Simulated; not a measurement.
C8H8O3Ru⁺, that is Ru(C5H4Me)(CO)2(OH) with one electron fewer. Total charge 1; doublet. Geometry r2SCAN-D4/def2-SVP, that of the neutral singlet; atoms count from 1.

```tsv
atom	x (Å)	y (Å)	z (Å)
Ru1	0.500	-0.337	0.789
C2	-0.729	0.482	-0.977
C3	-2.089	1.096	-0.885
C4	0.521	1.169	-0.963
C5	1.585	0.241	-1.141
C6	0.992	-1.067	-1.272
C7	-0.422	-0.920	-1.171
H8	-2.813	0.399	-0.437
H9	-2.464	1.372	-1.885
H10	-2.066	2.007	-0.269
H11	0.644	2.230	-0.739
H12	2.648	0.476	-1.171
H13	1.529	-2.000	-1.445
H14	-1.156	-1.723	-1.254
C15	1.783	-1.339	1.666
O16	2.597	-2.008	2.144
C17	-0.856	-1.022	1.837
O18	-1.745	-1.480	2.420
O19	0.757	1.330	1.909
H20	0.782	1.095	2.845
```

In the def2 sets Ru takes a core potential; there is no spin–orbit coupling.

(1) Estimate the Mulliken populations from the PBE0/def2-TZVP orbitals of the program.

(2) Where does the spin sit?

(3) And the Mayer bond orders between bonded heavy atoms (over 0.3)?

## Answers

(1) 
| atom | charge (e) | spin (α − β) | d electrons |
| --- | --- | --- | --- |
| Ru1 | 0.52 | 0.40 | 6.43 |
| C2 | 0.11 | 0.09 | – |
| C3 | -0.43 | 0.00 | – |
| C4 | -0.03 | -0.04 | – |
| C5 | -0.10 | 0.10 | – |
| C6 | -0.12 | -0.02 | – |
| C7 | -0.16 | -0.02 | – |
| H8 | 0.16 | 0.00 | – |
| H9 | 0.19 | 0.01 | – |
| H10 | 0.18 | 0.00 | – |
| H11 | 0.20 | 0.00 | – |
| H12 | 0.20 | 0.00 | – |
| H13 | 0.20 | 0.00 | – |
| H14 | 0.20 | 0.00 | – |
| C15 | 0.02 | 0.02 | – |
| O16 | -0.03 | 0.01 | – |
| C17 | 0.02 | 0.02 | – |
| O18 | -0.04 | 0.01 | – |
| O19 | -0.44 | 0.44 | – |
| H20 | 0.35 | -0.01 | – |
Mulliken values and Mayer orders depend strongly on the basis.

(2) Summed by element: Ru 0.40, C 0.14, H 0.00, O 0.46, of 1 unpaired in all. Largest on single atoms: O19 0.44, Ru1 0.40, C5 0.10.

(3) Ru1–C2 0.37 (2.30 Å); Ru1–C4 0.38 (2.31 Å); Ru1–C5 0.42 (2.29 Å); Ru1–C6 0.46 (2.24 Å); Ru1–C7 0.47 (2.24 Å); Ru1–C15 1.09 (1.85 Å); Ru1–C17 1.10 (1.85 Å); Ru1–O19 1.01 (2.02 Å); C2–C3 1.01 (1.50 Å); C2–C4 1.22 (1.43 Å); C2–C7 1.08 (1.45 Å); C4–C5 1.25 (1.42 Å); C5–C6 1.14 (1.44 Å); C6–C7 1.24 (1.43 Å); C15–O16 2.33 (1.16 Å); C17–O18 2.33 (1.16 Å).
